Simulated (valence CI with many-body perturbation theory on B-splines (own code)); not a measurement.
**E1 line list for Cm LXIII**

Level of theory: configuration interaction combined with many-body perturbation theory (CI+MBPT): six valence electrons over a frozen Dirac-Fock core [Ar] 3d10, a basis of 9 s, 9 p, 8 d, 6 f, 3 g, 1 h functions for each j, with the one-electron correlation potential Σ1, the two-electron term Σ2, the three-electron term Σ3, Breit, model QED; selected CI, second order for the rest, scaled by the run's own slope (own B-spline code, finite nucleus).

The last digits are not significant, and no measured levels were compared; by estimate large intervals hold to a few tenths of a per cent, small ones and those within an open d or f shell to about a per cent. Among the levels kept, up to 680 cm⁻¹ of a level comes from second order outside the variational space, and about a tenth of that is noise between levels of different J, which matters for small intervals.

Lines 51 to 100 of 183 in falling wavelength, among levels below 672.55 eV, chosen from the strongest by gf and those to the six lowest levels. Wavelengths and rates use the calculated energies. Electric multipoles are in the length gauge with retardation, E1 and E2 with the static RPA response of the core. Weak lines are less certain than strong ones. Lines between different terms over intervals too small for the method are left out, as are lines whose strength nearly cancels. The highest levels of a list are the least certain.

Levels are named by their leading jj configuration (3d3/2^4 stands for four electrons in 3d with j = 3/2), which in mixed levels can hold well under half, so a name can repeat and another be missing. Letters in brackets count levels of one name in rising energy.

| λ vac (nm) | Upper | Lower | A (s⁻¹) | S (a.u.) |
| --- | --- | --- | --- | --- |
| 15.18 | (4s^2 4p1/2 4p3/2^2 4d3/2) J=3 [b] | (4s^2 4p1/2^2 4d3/2 4d5/2) J=4 | 3.50e+05 | 4.23e-06 |
| 15.12 | (4s 4p1/2^2 4p3/2^3) J=1 | (4s^2 4p1/2^2 4d3/2^2) J=0 | 3.30e+05 | 1.69e-06 |
| 14.74 | (4s^2 4p1/2 4p3/2^2 4d3/2) J=1 [b] | (4s^2 4p1/2^2 4d3/2 4d5/2) J=2 | 3.18e+06 | 1.51e-05 |
| 14.55 | (4s^2 4p1/2 4p3/2^2 4d3/2) J=3 [b] | (4s^2 4p1/2^2 4d3/2 4d5/2) J=3 | 1.94e+06 | 2.07e-05 |
| 14.15 | (4s^2 4p1/2 4p3/2^2 4d3/2) J=2 [c] | (4s^2 4p1/2^2 4d3/2 4d5/2) J=3 | 2.50e+06 | 1.75e-05 |
| 13.98 | (4s^2 4p1/2^2 4d5/2^2) J=2 | (4s 4p1/2^2 4p3/2^3) J=1 | 3.86e+05 | 2.60e-06 |
| 13.20 | (4s^2 4p1/2 4p3/2^2 4d3/2) J=1 [c] | (4s^2 4p1/2^2 4d3/2 4d5/2) J=2 | 4.03e+05 | 1.37e-06 |
| 9.923 | (4s^2 4p1/2 4p3/2^2 4d3/2) J=1 [a] | (4s^2 4p1/2^2 4d3/2^2) J=0 | 2.25e+06 | 3.26e-06 |
| 9.344 | (4s^2 4p1/2^2 4d3/2^2) J=2 | (4s^2 4p1/2^2 4p3/2 4d5/2) J=1 | 4.81e+07 | 9.68e-05 |
| 8.961 | (4s^2 4p1/2 4p3/2^2 4d3/2) J=2 [a] | (4s^2 4p1/2^2 4d3/2^2) J=2 | 4.21e+06 | 7.48e-06 |
| 8.947 | (4s^2 4p1/2^2 4d3/2^2) J=2 | (4s^2 4p1/2^2 4p3/2 4d5/2) J=3 | 8.52e+07 | 1.51e-04 |
| 8.606 | (4s^2 4p1/2 4p3/2^2 4d3/2) J=3 [a] | (4s^2 4p1/2^2 4d3/2^2) J=2 | 2.49e+07 | 5.48e-05 |
| 8.602 | (4s^2 4p1/2 4p3/2^3) J=1 | (4s^2 4p1/2^2 4p3/2 4d3/2) J=1 | 7.05e+06 | 6.64e-06 |
| 8.529 | (4s^2 4p1/2 4p3/2^3) J=1 | (4s^2 4p1/2^2 4p3/2 4d3/2) J=0 | 7.19e+06 | 6.61e-06 |
| 8.472 | (4s^2 4p1/2^2 4d3/2^2) J=0 | (4s^2 4p1/2^2 4p3/2 4d5/2) J=1 | 1.74e+07 | 5.21e-06 |
| 8.278 | (4s^2 4p1/2 4p3/2^3) J=1 | (4s^2 4p1/2^2 4p3/2 4d3/2) J=2 | 1.56e+06 | 1.31e-06 |
| 8.277 | (4s^2 4p1/2 4p3/2^3) J=2 | (4s^2 4p1/2^2 4p3/2 4d3/2) J=3 | 2.38e+06 | 3.33e-06 |
| 8.255 | (4s^2 4p1/2 4p3/2^3) J=2 | (4s^2 4p1/2^2 4p3/2 4d3/2) J=1 | 4.09e+07 | 5.68e-05 |
| 8.100 | (4s^2 4p1/2^2 4d3/2^2) J=2 | (4s^2 4p1/2^2 4p3/2 4d5/2) J=2 | 1.90e+07 | 2.50e-05 |
| 7.956 | (4s^2 4p1/2 4p3/2^3) J=2 | (4s^2 4p1/2^2 4p3/2 4d3/2) J=2 | 1.92e+07 | 2.39e-05 |
| 7.704 | (4s^2 4p1/2 4p3/2^2 4d3/2) J=1 [b] | (4s^2 4p1/2^2 4d3/2^2) J=0 | 3.68e+07 | 2.49e-05 |
| 7.688 | (4s 4p1/2^2 4p3/2^3) J=2 | (4s^2 4p1/2 4p3/2^3) J=2 | 2.47e+10 | 2.78e-02 |
| 7.410 | (4s 4p1/2^2 4p3/2^3) J=2 | (4s^2 4p1/2 4p3/2^3) J=1 | 3.18e+10 | 3.19e-02 |
| 7.307 | (4s^2 4p1/2 4p3/2^2 4d3/2) J=3 [b] | (4s^2 4p1/2^2 4d3/2^2) J=2 | 2.99e+07 | 4.03e-05 |
| 7.204 | (4s^2 4p1/2 4p3/2^2 4d3/2) J=2 [c] | (4s^2 4p1/2^2 4d3/2^2) J=2 | 2.58e+07 | 2.38e-05 |
| 7.101 | (4s^2 4p1/2 4p3/2^2 4d3/2) J=1 [b] | (4s^2 4p1/2^2 4d3/2^2) J=2 | 3.57e+06 | 1.89e-06 |
| 6.909 | (4s 4p1/2^2 4p3/2^3) J=1 | (4s^2 4p1/2 4p3/2^3) J=2 | 7.92e+10 | 3.87e-02 |
| 6.683 | (4s 4p1/2^2 4p3/2^3) J=1 | (4s^2 4p1/2 4p3/2^3) J=1 | 1.64e+10 | 7.24e-03 |
| 5.581 | (4s^2 4p1/2 4p3/2^2 4d3/2) J=2 [a] | (4s^2 4p1/2 4p3/2^3) J=2 | 9.14e+09 | 3.92e-03 |
| 5.575 | (4s^2 4p1/2 4p3/2^2 4d3/2) J=1 [a] | (4s^2 4p1/2 4p3/2^3) J=2 | 3.10e+10 | 7.97e-03 |
| 5.558 | (4s^2 4p1/2^2 4d3/2 4d5/2) J=3 | (4s^2 4p1/2^2 4p3/2 4d5/2) J=3 | 8.48e+09 | 5.03e-03 |
| 5.555 | (4s^2 4p1/2^2 4d3/2 4d5/2) J=2 | (4s^2 4p1/2^2 4p3/2 4d5/2) J=1 | 1.21e+10 | 5.13e-03 |
| 5.472 | (4s^2 4p1/2^2 4d3/2 4d5/2) J=4 | (4s^2 4p1/2^2 4p3/2 4d5/2) J=3 | 5.00e+09 | 3.64e-03 |
| 5.459 | (4s^2 4p1/2^2 4d3/2 4d5/2) J=1 | (4s^2 4p1/2^2 4p3/2 4d5/2) J=1 | 9.75e+09 | 2.35e-03 |
| 5.447 | (4s^2 4p1/2^2 4p3/2 4d3/2) J=1 | (4s^2 4p1/2^2 4p3/2^2) J=0 | 2.13e+10 | 5.10e-03 |
| 5.441 | (4s^2 4p1/2 4p3/2^2 4d3/2) J=3 [a] | (4s^2 4p1/2 4p3/2^3) J=2 | 1.19e+10 | 6.63e-03 |
| 5.432 | (4s^2 4p1/2 4p3/2^2 4d3/2) J=2 [a] | (4s^2 4p1/2 4p3/2^3) J=1 | 3.05e+09 | 1.21e-03 |
| 5.427 | (4s^2 4p1/2 4p3/2^2 4d3/2) J=1 [a] | (4s^2 4p1/2 4p3/2^3) J=1 | 8.51e+09 | 2.01e-03 |
| 5.412 | (4s^2 4p1/2^2 4d3/2 4d5/2) J=2 | (4s^2 4p1/2^2 4p3/2 4d5/2) J=3 | 1.84e+10 | 7.20e-03 |
| 5.403 | (4s^2 4p1/2 4p3/2^2 4d3/2) J=0 | (4s^2 4p1/2 4p3/2^3) J=1 | 6.41e+10 | 4.99e-03 |
| 5.308 | (4s^2 4p1/2^2 4d3/2^2) J=2 | (4s^2 4p1/2^2 4p3/2 4d3/2) J=3 | 2.68e+10 | 9.90e-03 |
| 5.299 | (4s^2 4p1/2^2 4d3/2^2) J=2 | (4s^2 4p1/2^2 4p3/2 4d3/2) J=1 | 3.21e+10 | 1.18e-02 |
| 5.277 | (4s^2 4p1/2^2 4p3/2 4d3/2) J=2 | (4s^2 4p1/2^2 4p3/2^2) J=2 | 3.27e+10 | 1.19e-02 |
| 5.219 | (4s^2 4p1/2^2 4d3/2 4d5/2) J=3 | (4s^2 4p1/2^2 4p3/2 4d5/2) J=2 | 2.29e+10 | 1.13e-02 |
| 5.174 | (4s^2 4p1/2^2 4d3/2^2) J=2 | (4s^2 4p1/2^2 4p3/2 4d3/2) J=2 | 3.51e+10 | 1.20e-02 |
| 5.154 | (4s^2 4p1/2^2 4p3/2 4d3/2) J=1 | (4s^2 4p1/2^2 4p3/2^2) J=2 | 5.58e+10 | 1.13e-02 |
| 5.145 | (4s^2 4p1/2^2 4p3/2 4d3/2) J=3 | (4s^2 4p1/2^2 4p3/2^2) J=2 | 8.08e+09 | 3.80e-03 |
| 5.133 | (4s^2 4p1/2 4p3/2^2 4d3/2) J=2 [b] | (4s^2 4p1/2 4p3/2^3) J=2 | 1.06e+10 | 3.53e-03 |
| 5.090 | (4s^2 4p1/2^2 4d3/2 4d5/2) J=2 | (4s^2 4p1/2^2 4p3/2 4d5/2) J=2 | 8.45e+08 | 2.75e-04 |
| 5.081 | (4s^2 4p1/2^2 4d3/2 4d5/2) J=3 | (4s^2 4p1/2^2 4p3/2 4d5/2) J=4 | 2.03e+10 | 9.21e-03 |

Timing: the run behind this took 14 min on one thread of Intel Xeon at 2.3 GHz. The host was shared with other jobs, which can slow a run.
